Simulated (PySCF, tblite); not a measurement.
Isomers of C5H13Si2 (doublet state), one GFN2-xTB conformer each. Single-point energies are computed at B3LYP/pcH-1 (PySCF, gas phase, no added dispersion term), electronic only. GFN2-xTB treats the open shell by occupation alone, and not every SCF solution was tested for stability.

```json
{"SMILES": "C=CC[C]([SiH3])C[SiH3]", "GFN2-xTB relative energy (kJ/mol)": "0.0"}
{"SMILES": "C=CC[C@H]([SiH2])C[SiH3]", "GFN2-xTB relative energy (kJ/mol)": "9.1"}
```

Conformers: `[CH2:1]=[CH:2][CH2:3][C:4]([SiH3:5])[CH2:6][SiH3:7]` (doublet state) with C1–C2–C3–C4 120°, C2–C3–C4–Si5 74°, C3–C4–C6–Si7 85°; `[CH2:1]=[CH:2][CH2:3][C@H:4]([SiH2:5])[CH2:6][SiH3:7]` (doublet state) with C1–C2–C3–C4 -117°, C2–C3–C4–Si5 -172°, C3–C4–Si5–H -67° and 59°, C3–C4–C6–Si7 177°.

**Question.** What does B3LYP/pcH-1 give for the same structures?

**Answer.** 
| SMILES | B3LYP/pcH-1 E (Eh) | B3LYP/pcH-1 (kJ/mol) | GFN2-xTB (kJ/mol) | point group |
| --- | --- | --- | --- | --- |
| C=CC[C@H]([SiH2])C[SiH3] | -777.30319 | 0.0 | 9.1 | C1 |
| C=CC[C]([SiH3])C[SiH3] | -777.30160 | 4.2 | 0.0 | C1 |

GFN2-xTB puts C=CC[C]([SiH3])C[SiH3] lowest instead. Neighbours under 21 kJ/mol apart (C=CC[C@H]([SiH2])C[SiH3] and C=CC[C]([SiH3])C[SiH3]) can change places with a better method, another conformer or zero-point energy.

**Question.** What happens when harmonic zero-point energies from GFN2-xTB frequencies are added?

**Answer.** 
```csv
SMILES,ZPE (kJ/mol),electronic (kJ/mol),with ZPE (kJ/mol)
C=CC[C@H]([SiH2])C[SiH3],403.3,0.0,7.1
C=CC[C]([SiH3])C[SiH3],392.0,4.2,0.0
```

The zero-point energies span 11.3 kJ/mol. C=CC[C]([SiH3])C[SiH3] becomes the lowest.

Wall times with 20 atoms in the input: PySCF (2 runs), 2.9 to 4.5 min each. They ran on one thread of Intel Xeon at 2.5 GHz or Intel Xeon at 2.7 GHz. The hosts were shared with other jobs, which can slow a run.
